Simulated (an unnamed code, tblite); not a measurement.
Cost and result up the ladder for ZrCp(SMe)3 (C8H14S3Zr) (26 atoms). Charge 0, multiplicity 1. Geometry: PBE-D4/def2-SVP.

```xyz
26

Zr   -0.240   -0.116    0.597
C    -0.153    0.644   -1.813
C     0.260   -0.721   -1.788
C     1.503   -0.790   -1.084
C     1.854    0.528   -0.673
C     0.825    1.413   -1.116
H    -1.071    1.031   -2.273
H    -0.271   -1.566   -2.242
H     2.077   -1.706   -0.892
H     2.749    0.817   -0.110
H     0.798    2.497   -0.952
S    -1.392   -2.251    0.913
C    -2.447   -2.572   -0.559
H    -3.310   -3.183   -0.226
H    -1.882   -3.146   -1.321
H    -2.832   -1.632   -1.002
S    -2.109    1.420    0.968
C    -1.800    3.109    0.319
H    -0.891    3.549    0.770
H    -2.670    3.737    0.589
H    -1.702    3.099   -0.784
S     1.071    0.006    2.659
C     2.662   -0.900    2.514
H     2.569   -1.865    3.049
H     3.459   -0.299    2.994
H     2.943   -1.102    1.463
```

The unnamed code on 2 threads of AMD EPYC 7R13 on a shared host and a share (18 GiB) of an NVIDIA H100 80GB HBM3; xTB runs through tblite. Times are rough, summed over both states, and most runs start from the orbitals of an earlier one. PBE0-D4/def2-TZVP serves as the yardstick here, not as an exact answer. The other state is a triplet.

In the def2 sets Zr takes a core potential; there is no spin–orbit coupling. The xTB rows come from tblite. Single mean-field runs in def2-TZVP are fitted with def2-universal-jkfit. HOMO above LUMO, or a gap near zero within one spin, warns that the state may not be the lowest or that an electron is smeared out.

xTB has no spin-polarisation term.

```tsv
level	functions	wall time	vertical triplet (eV)	difference from PBE0-D4/def2-TZVP (eV)	remarks
GFN2-xTB	82	–	1.93	-1.37	–
GFN1-xTB	96	–	2.28	-1.02	–
PBE-D4/def2-TZVP	483	12 s	3.04	-0.26	gap within one spin near zero (triplet)
r2SCAN-D4/def2-TZVP	483	15 s	3.18	-0.12	gap within one spin near zero (triplet)
PBE0-D4/def2-TZVP (with forces)	483	15 s	3.30	0.00	–
```
